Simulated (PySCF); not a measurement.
## A single-point calculation

[Lu(MeCN)]3+ (singlet in the valence; each metal's 4f electrons, 14 of them, lie in its core potential, out of spins and levels). PySCF 2.14.0, RKS PBE0, Lu lcecp-1-SVP with ECP60, N def2-SVP, C def2-SVP, H def2-SVP; non-relativistic Hamiltonian with scalar-relativistic core potentials where named; density fitting; no spin-orbit coupling. The geometry is an unrelaxed template.

```python
mol = gto.M(atom='''
Lu     0.00000     0.00000     0.00000
N      0.00000     0.00000     2.44500
C      0.00000     0.00000     3.60500
C      0.00000     0.00000     5.06500
H     -1.02770     0.00000     5.42830
H      0.51380    -0.89000     5.42830
H      0.51380     0.89000     5.42830''',
    basis={'Lu': 'lcecp-1-SVP', 'N': 'def2-SVP', 'C': 'def2-SVP', 'H': 'def2-SVP'},
    ecp={'Lu': 'lcecp-1-SVP'},
    charge=3, spin=0)
mf = dft.RKS(mol, xc='PBE0')
mf.grids.atom_grid = (50, 194)  # f atoms: unpruned, at least (60, 302)
mf = mf.density_fit()  # fitting sets: Lu AutoAux, N def2-universal-JKFIT, C def2-universal-JKFIT, H def2-universal-JKFIT
mf.conv_tol = 1e-08; mf.max_cycle = 55
mf.kernel(dm0)  # dm0: free metal ions and neutral atoms
```

Run from Python with OMP_NUM_THREADS=2; the lines above give its settings. Where DIIS fails, smearing, a level shift and second-order steps follow.
It took 2.7 s on 2 threads of Arm Neoverse V1, on a shared host, peak memory 0.51 GiB.

(1) Where do the frontier levels lie, over both spins?

(2) What does the SCF print?

(3) What are the Mulliken charges and spins?

An lcecp potential fixes the number of 4f electrons, so in runs with it no electron can move into or out of that shell.

Answers

(1) HOMO -23.32 eV, LUMO -19.67 eV. The 4f levels lie in the core potential and are missing.

(2) 
```
init E= -163.870360018031
cycle= 1 E= -170.312659930695  delta_E= -6.44  |g|= 1.77  |ddm|= 3.67
cycle= 2 E= -142.989270559919  delta_E= 27.3  |g|= 5.93  |ddm|= 7.68
cycle= 3 E= -170.412478237646  delta_E= -27.4  |g|= 1.65  |ddm|= 7.25
cycle= 4 E= -170.966383783057  delta_E= -0.554  |g|= 0.908  |ddm|= 1.84
...
cycle= 10 E= -171.165942021816  delta_E= -1.83e-08  |g|= 3.71e-05  |ddm|= 0.000375
cycle= 11 E= -171.16594202221  delta_E= -3.94e-10  |g|= 7.14e-06  |ddm|= 5.17e-05
Extra cycle  E= -171.1659420222  delta_E= 1.03e-11  |g|= 1.06e-05  |ddm|= 1.34e-05
converged SCF energy = -171.1659420222
```

(3) 
```json
{"atom": "Lu1", "charge (e)": "2.472", "spin (e)": "0.000"}
{"atom": "N2", "charge (e)": "-0.256", "spin (e)": "0.000"}
{"atom": "C3", "charge (e)": "0.107", "spin (e)": "0.000"}
{"atom": "C4", "charge (e)": "0.040", "spin (e)": "0.000"}
{"atom": "H5", "charge (e)": "0.212", "spin (e)": "0.000"}
{"atom": "H6", "charge (e)": "0.212", "spin (e)": "0.000"}
{"atom": "H7", "charge (e)": "0.212", "spin (e)": "0.000"}
```
